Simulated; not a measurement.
Reactions of CH$_{6}$BClSSi (`BS[SiH](C)Cl`).

Calculated with an electronic-structure code (gas phase, PBE0-D4/def2-TZVP geometries, no zero-point term in ΔE). CBS: MP2 limit from def2 TZ/QZ plus the TZ coupled-cluster correction, frozen cores. This one scheme is used for every species. DFT in def2-TZVPP. For Br outer-core shells are correlated without core-valence functions, which leaves a few kJ/mol of doubt a bond. Scalar relativity is left out up to krypton. Each species was taken in one conformer, which may not be the lowest.

```
                                                       reaction  CCSD/CBS(def2) (kcal/mol)  PBE0-D4 (kcal/mol)  MP2/CBS(def2) (kcal/mol)  PBE-D4 (kcal/mol)
`BS[SiH](C)Cl` + `C=CS[SiH2]C` → `C[SiH2]S[SiH](C)Cl` + `BSC=C`                       -6.5                -7.1                      -7.1               -7.0
                   `BS[SiH](C)Cl` + HBr → `C[SiH](Cl)Br` + `BS`                      -11.0                -9.9                     -10.5               -9.4
                `BS[SiH](C)Cl` + CH₃NH₂ → `BNC` + `C[SiH](S)Cl`                      -15.8               -15.2                     -14.8              -15.3
                             `BS[SiH](C)Cl` → `BSC` + `[SiH]Cl`                       73.0                75.4                      79.7               71.5
            `BS[SiH](C)Cl` + `N=C=O` → `C[SiH](Cl)N=C=O` + `BS`                      -11.4                -9.1                      -9.9               -7.8
                              `BS[SiH](C)Cl` → `C[Si]Cl` + `BS`                       58.8                61.4                      65.0               57.8
```

(1) Give the CCSD(T)/CBS values in the same order. (Best estimate.)

Largest T1 diagnostic: 0.018, for `N=C=O`.

Answers

(1) The calculation gave: -6.8, -10.4, -15.4, 73.7, -10.4, 59.6 kcal/mol.

Wall times of runs on species here (2 to 15 atoms): PBE-D4/def2-TZVPP single point (15 runs), 0.55 to 5.5 s each on 2 to 4 threads, plus one NVIDIA H100 GPU for one of the runs; PBE0-D4/def2-TZVP vibrational analysis (14 runs), 3.5 s to 3.3 min each on 2 to 4 threads. They ran on various AMD EPYC, Arm Neoverse and Intel Xeon processors (where recorded). Some hosts and some GPUs were shared, so the times are rough. The program was a development build.
